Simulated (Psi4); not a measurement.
Intermolecular potential of C2H6 ··· CH3F (SMILES CC and CF). Monomers: optimised at B3LYP-D3(BJ) (def2-TZVP), held rigid. Orientation: a random orientation, not optimised. R is the distance of the centres of mass, along which the second monomer moves.

Geometry at R = 4.79 Å (first 8 atoms: monomer A):
```
13

C      0.7614     0.0514     0.0045
C     -0.7614    -0.0514    -0.0045
H      1.0886     1.0887     0.1002
H      1.1915    -0.3460    -0.9170
H      1.1921    -0.5081     0.8372
H     -1.1921     0.5083    -0.8370
H     -1.1915     0.3457     0.9171
H     -1.0886    -1.0886    -0.1005
C      1.6906    -2.3078     3.2969
F      2.9884    -2.0829     3.7392
H      1.2482    -1.3545     3.0047
H      1.7230    -2.9843     2.4419
H      1.1153    -2.7554     4.1083
```

PBE/def2-TZVP, counterpoise-corrected (Psi4); PBE-D3(BJ)/def2-TZVP, counterpoise-corrected (Psi4); SAPT0/jun-cc-pVDZ, frozen core (Psi4).

Interaction energies in kcal/mol; the last columns give the difference from SAPT0:

| R / Å | PBE/def2-TZVP | PBE-D3(BJ)/def2-TZVP | SAPT0/jun-cc-pVDZ | PBE/def2-TZVP − SAPT0/jun-cc-pVDZ | PBE-D3(BJ)/def2-TZVP − SAPT0/jun-cc-pVDZ |
|---|---|---|---|---|---|
| 4.18 | 1.77 | 0.83 | 1.87 | -0.09 | -1.04 |
| 4.41 | 0.67 | -0.10 | 0.73 | -0.06 | -0.83 |
| 4.57 | 0.27 | -0.40 | 0.31 | -0.04 | -0.71 |
| 4.79 | -0.01 | -0.55 | 0.02 | -0.03 | -0.57 |
| 5.02 | -0.12 | -0.55 | -0.10 | -0.02 | -0.45 |
| 5.16 | -0.14 | -0.51 | -0.12 | -0.02 | -0.39 |
| 5.51 | -0.12 | -0.38 | -0.12 | -0.01 | -0.26 |
| 5.81 | -0.09 | -0.27 | -0.09 | 0.00 | -0.18 |
| 6.25 | -0.04 | -0.15 | -0.06 | 0.02 | -0.10 |
| 7.01 | 0.00 | -0.05 | -0.02 | 0.02 | -0.03 |
| 7.95 | 0.01 | -0.02 | -0.01 | 0.01 | -0.01 |
| 9.26 | 0.00 | 0.00 | 0.00 | 0.00 | 0.00 |

PBE/def2-TZVP is furthest from SAPT0/jun-cc-pVDZ at 4.18 (-0.09 kcal/mol, below); its mean absolute difference over the points is 0.03 kcal/mol.

PBE-D3(BJ)/def2-TZVP is furthest from SAPT0/jun-cc-pVDZ at 4.18 (-1.04 kcal/mol, below); its mean absolute difference over the points is 0.38 kcal/mol.
